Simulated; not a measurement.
One change: `C=C(F)/C(F)=C/F` becomes `C=C(F)C(F)=C(F)F`.

PBE0-D4/def2-TZVP geometries, multiplicity 1. Each molecule was computed in one conformer, which needn't be the lowest.

```tsv
property	`C=C(F)/C(F)=C/F`
LUMO energy (PBE0/def2-TZVPP) / eV	-1.18
HOMO–LUMO gap (ωB97M-V/def2-TZVPP) / eV	10.19
LUMO energy (PBE/def2-TZVPP) / eV	-2.04
HOMO–LUMO gap (PBE0/def2-TZVPP) / eV	5.98
HOMO energy (PBE0/def2-TZVPP) / eV	-7.16
HOMO energy (B3LYP/def2-TZVPP) / eV	-6.97
```

**Question.** Give the same properties after the change, and the shifts. (An estimate is asked.)

**Answer.** The program gave:
```csv
property,`C=C(F)C(F)=C(F)F`,shift
LUMO energy (PBE0/def2-TZVPP) / eV,-1.12,0.06
HOMO–LUMO gap (ωB97M-V/def2-TZVPP) / eV,10.20,0.01
LUMO energy (PBE/def2-TZVPP) / eV,-1.96,0.08
HOMO–LUMO gap (PBE0/def2-TZVPP) / eV,5.98,0.00
HOMO energy (PBE0/def2-TZVPP) / eV,-7.10,0.06
HOMO energy (B3LYP/def2-TZVPP) / eV,-6.91,0.06
```

B3LYP here is the variant with VWN-RPA as its local correlation; programs differ in this.

Positive LUMOs are unbound, so they and the gaps depend on the basis.

Wall times of runs on species here (10 atoms): PBE0-D4/def2-TZVPP single point (2 runs), 2.3 to 3 s each; PBE0-D4/def2-TZVP vibrational analysis (2 runs), 2.2 to 3 min each. They ran on 4 to 8 threads of Arm Neoverse V1. The hosts were shared, so the times are rough. The program was a development build.
